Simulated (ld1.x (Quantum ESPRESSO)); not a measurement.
# What the settings do to the TM potential of protactinium (Pa)

Base potential:

```json
{
 "Element": "protactinium",
 "Generator": "ld1.x (Quantum ESPRESSO) 7.5",
 "Type": "norm-conserving Troullier–Martins (Kleinman–Bylander form)",
 "Functional": "Wu–Cohen",
 "Relativity": "scalar-relativistic",
 "Frozen core": "[Xe] 4f14 5d10",
 "Valence charge": "13",
 "Reference configuration": "5f2 6s2 6p6 6d1 7s1.75 7p0.25",
 "Partial waves": "6s (bound): rc 1.70 bohr; 6p (bound): rc 3.05 bohr; 5f (bound): rc 2.00 bohr; 6d (bound): rc 2.50 bohr",
 "Local potential": "the d channel",
 "Core correction": "a·sin(br)/r model core, default radius (core density twice the valence density)"
}
```

Occupied shells without a wave of their own: 7p, 7s. They enter only through the test configuration that unscreens the potential, and ld1.x also counts them in the model core charge.

All-electron outer shells of the reference configuration (Wu–Cohen, scalar-relativistic, ld1.x):

```csv
shell,level (eV),outermost node (bohr),outermost maximum (bohr)
5p,-197.22,0.41,0.71
5d,-93.41,0.43,0.82
6s,-46.06,0.80,1.39
6p,-22.74,0.91,1.65
7s,-4.42,1.79,3.54
5f,-2.69,0.45,1.11
6d,-2.66,1.10,2.46
7p,-1.30,2.26,4.90
```

Cutoffs, loose and tight: the cutoffs (Ry, on a coarse ladder) from which the occupation-weighted sum of valence levels, in a spherical-Bessel basis at the reference potential, stays within 10 and 1 mRy of its value at 400 Ry. They do not see the model core or the augmentation charge, which bear on the density cutoff. Test errors are all-electron minus pseudo excitation energies from the reference, over the configurations 5f2 6s2 6p6 6d1 7s2 7p0; 5f2 6s2 6p6 6d1 7s1 7p0; 5f2 6s2 6p6 6d1 7s0 7p0; 5f2 6s2 6p6 6d1.5 7s1.5 7p0; 5f2 6s1 6p6 6d1 7s2 7p0; 5f1 6s2 6p6 6d0 7s0 7p0; 5f3 6s2 6p6 6d0 7s2 7p0. A dash means not determined; rows that change the core or the reference have their own tests. The largest error is taken over the tests solved by every variant that gives reliable tests at all: 5f1 6s2 6p6 6d0 7s0 7p0; 5f2 6s1 6p6 6d1 7s2 7p0; 5f2 6s2 6p6 6d1 7s0 7p0; 5f2 6s2 6p6 6d1 7s1 7p0; 5f2 6s2 6p6 6d1 7s2 7p0; 5f2 6s2 6p6 6d1.5 7s1.5 7p0.

With those shells counted twice in exchange and correlation these files are broken, and their errors move erratically; no question is asked of them.

Cutoffs are not given where the Bessel-basis levels miss the radial ones by over 6 mRy, ghosts where they miss by over 20 mRy; a channel whose overlap is not positive is not tested.

The default core radius of the base comes out at 1.19 bohr.

| change | outcome | cutoff, loose | cutoff, tight | bound ghosts | largest test error (meV) |
| --- | --- | --- | --- | --- | --- |
| base | generated, misses its reference levels by 0.30 eV | 70 Ry | 90 Ry | none | -3079 |
| wave 6s (bound): rc 1.70 bohr becomes 6s (bound): rc 1.86 bohr | generated, misses its reference levels by 0.34 eV | 70 Ry | 80 Ry | none | -3235 |
| wave 5f (bound): rc 2.00 bohr becomes 5f (bound): rc 1.22 bohr | generated, misses its reference levels by 0.30 eV | 110 Ry | 140 Ry | none | -3128 |
| functional LDA (PZ) | generated, misses its reference levels by 0.31 eV | 70 Ry | 90 Ry | none | -2886 |
| wave 6d (bound): rc 2.50 bohr becomes 6d (bound): rc 3.42 bohr | failed: run_pseudo: Errors in PS-KS equation | – | – | – | – |
| local potential the s channel | failed: run_pseudo: Errors in PS-KS equation | – | – | – | – |
| all radii but the core radius scaled by about 1.24 (s 2.12, p 3.80, d 3.10, f 2.48 bohr) | failed: run_pseudo: Errors in PS-KS equation | – | – | – | – |
| reference 5f2 6s2 6p6 6d1 7s0.5 7p0 | generated, misses its reference levels by 0.44 eV | 70 Ry | 90 Ry | none | +500 |
| wave 6p (bound): rc 3.05 bohr becomes 6p (bound): rc 4.22 bohr | failed: run_pseudo: Errors in PS-KS equation | – | – | – | – |
| core correction a·sin(br)/r model core inside 0.68 bohr | generated, misses its reference levels by 0.30 eV | 70 Ry | 90 Ry | none | -3082 |
| fully relativistic | generated, misses its reference levels by 0.30 eV | – | – | not determined | -3106 |

Time and hardware: 11 timed runs behind this (4 unconverged or failed) lasted 0.56 to 3.8 s of wall time each (median 2.2 s), on one thread (processor not recorded).
